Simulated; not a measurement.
Reactions of CH5MgNS (`C[S][Mg][NH2]`).

Program: an electronic-structure code. Geometries: PBE0-D4/def2-TZVP. ΔE: electronic, gas phase. CCSD(T)/CBS is the MP2 limit (def2-TZVPP, def2-QZVPP) plus CCSD(T) − MP2 in def2-TZVPP, frozen cores. This one scheme is used for every species. Double bonds are as drawn, so ΔE can hold a change between cis and trans. DFT in def2-TZVPP. Elements past krypton have def2 core potentials. For Br, Cd, In, Mg, Se outer-core shells are correlated without core-valence functions, which leaves a few kJ/mol of doubt a bond. Scalar relativity is left out up to krypton. Each species was taken in one conformer, which may not be the lowest.

```
                                                             reaction  CCSD(T)/CBS(def2) (kJ/mol)
                     `C[S][Mg][NH2]` + NH₃ → `[NH2][Mg][NH2]` + CH₃SH                           ?
            `C[S][Mg][NH2]` + `CSC(=N)N` → `C[S][Mg][S]C` + `N=C(N)N`                         -63
  `C[S][Mg][NH2]` + `[OH][InH][F]` → `C[S][Mg][F]` + `[NH2][InH][OH]`                         -72
                          `C[S][Mg][NH2]` + H₂ → `[NH2][MgH]` + CH₃SH                          98
    `C[S][Mg][NH2]` + `C/N=C/[SeH]` → `C/N=C\[Se]C` + `[NH2][Mg][SH]`                         -43
                 `C[S][Mg][NH2]` + `C=CS` → `C=CSC` + `[NH2][Mg][SH]`                         -31
                   `C[S][Mg][NH2]` + `OBF` → `[NH2][MgH]` + `CSB(O)F`                          58
            `C[S][Mg][NH2]` + `OB(F)Br` → `[NH2][Mg][Br]` + `CSB(O)F`                           ?
                         `C[S][Mg][NH2]` + H₂S → `C[S][Mg][SH]` + NH₃                           ?
`C[S][Mg][NH2]` + `C[S][Cd][NH2]` → `[NH2][Mg][NH2]` + `C[S][Cd][S]C`                         -33
```

Question: Fill in the missing values. (Best estimate.)

Answer: Computed: `C[S][Mg][NH2]` + NH₃ → `[NH2][Mg][NH2]` + CH₃SH: +59.5 kJ/mol; `C[S][Mg][NH2]` + `OB(F)Br` → `[NH2][Mg][Br]` + `CSB(O)F`: -87.9 kJ/mol; `C[S][Mg][NH2]` + H₂S → `C[S][Mg][SH]` + NH₃: -76.9 kJ/mol.

Largest T1 diagnostic: 0.017, for `[OH][InH][F]`.

Wall-clock times of runs on species here (2 to 12 atoms): PBE0-D4/def2-TZVPP single point (25 runs), 0.05 to 13 s each on 2 to 4 threads, plus one NVIDIA H100 GPU for one of the runs; MP2/def2-QZVPP single point (15 runs), 6.5 to 28 s each on 2 to 4 threads, plus one NVIDIA H100 GPU for one of the runs; CCSD(T)/def2-TZVPP single point (25 runs), 0.1 s to 4.1 min each on 2 to 4 threads, plus one NVIDIA H100 GPU for 5 of the runs; PBE0-D4/def2-TZVP vibrational analysis (19 runs), 0.15 s to 3 min each on 2 to 4 threads. They ran on various AMD EPYC, Arm Neoverse and Intel Xeon processors (where recorded). Some hosts and some GPUs were shared, and the program was a development build.
